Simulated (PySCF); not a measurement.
A PySCF script (with the pyscf-properties extension) for the NMR shieldings of `C=C(BOC)B(F)F`, C3H6B2F2O, on a GFN2-xTB geometry:

```python
import basis_set_exchange as bse
import numpy as np
from pyscf import gto, dft
from pyscf.prop import nmr

atoms = """
C     0.326953   -1.854715   -1.021429
C     0.390278   -0.887114   -0.096370
B    -0.847725   -0.556950    0.847101
O    -1.435482    0.623178    0.932670
C    -1.087599    1.783611    0.216401
B     1.714034   -0.081193    0.050566
F     1.901158    0.859429    0.963584
F     2.764763   -0.255327   -0.735288
H     1.162470   -2.089192   -1.664513
H    -0.567392   -2.439587   -1.170859
H    -1.306431   -1.387318    1.537786
H    -0.522946    2.448931    0.873349
H    -2.010525    2.280274   -0.090081
H    -0.482234    1.555500   -0.665083
"""
names = dict.fromkeys(["C", "B", "O", "F", "H"], "pcSseg-1")
basis = {el: gto.basis.parse(bse.get_basis(n, elements=[el], fmt="nwchem")) for el, n in names.items()}
mol = gto.M(atom=atoms, basis=basis, charge=0, verbose=0)
mf = dft.RKS(mol, xc="PBE0")
mf.grids.level = 2
mf.grids.alignment = dft.numint.BLKSIZE   # the property module wants whole blocks of grid points
mf.conv_tol = 1e-9
mf.kernel()

calc = nmr.RKS(mf)   # GIAO
C = mf.mo_coeff
Co = C[:, mf.mo_occ > 0]
resp = mf.gen_response(singlet=True, hermi=2)
def vind(x):   # induced exchange potential for any number of trial vectors
    d = np.einsum("pi,xij,qj->xpq", C, 2 * x.reshape(-1, C.shape[1], Co.shape[1]), Co, optimize=True)
    return np.einsum("xpq,pi,qj->xij", resp(d - d.transpose(0, 2, 1)), C, Co, optimize=True).ravel()
mo1, _ = nmr.rhf.solve_mo1(calc, with_cphf=vind)
sigma = calc.kernel(mo1)
for i, s in enumerate(sigma):   # ppm
    w = np.linalg.eigvalsh((s + s.T) / 2)
    print("%2d %-2s iso %8.1f  s11 %8.1f  s22 %8.1f  s33 %8.1f" % (i, mol.atom_pure_symbol(i), w.mean(), *w))
```

Q: What are the results?

A: 
```
 0 C  iso     23.9  s11   -113.6  s22     13.7  s33    171.6
 1 C  iso     39.1  s11    -65.0  s22      5.9  s33    176.5
 2 B  iso     56.9  s11     26.8  s22     45.7  s33     98.3
 3 O  iso    149.4  s11    -54.5  s22    134.0  s33    368.8
 4 C  iso    129.5  s11    102.2  s22    108.1  s33    178.3
 5 B  iso     77.1  s11     66.0  s22     80.1  s33     85.2
 6 F  iso    250.6  s11     96.2  s22    295.8  s33    359.9
 7 F  iso    263.3  s11    101.6  s22    307.6  s33    380.7
 8 H  iso     24.2  s11     19.8  s22     24.3  s33     28.6
 9 H  iso     24.8  s11     20.6  s22     24.8  s33     28.8
10 H  iso     26.3  s11     24.6  s22     26.4  s33     27.9
11 H  iso     27.5  s11     24.4  s22     26.0  s33     32.2
12 H  iso     27.6  s11     23.8  s22     26.1  s33     32.9
13 H  iso     27.8  s11     24.4  s22     28.3  s33     30.6
```

These numbers come from an equivalent density-fitted implementation of the same equations, which agrees with the script to about 0.01 ppm for H and up to a few tenths of a ppm for heavy atoms, so last digits may differ.

Size and cost of the density-fitted run: 166 basis functions, 18 s wall time on 1 thread of an Arm Neoverse V1, shared host; peak memory 0.74 GiB.
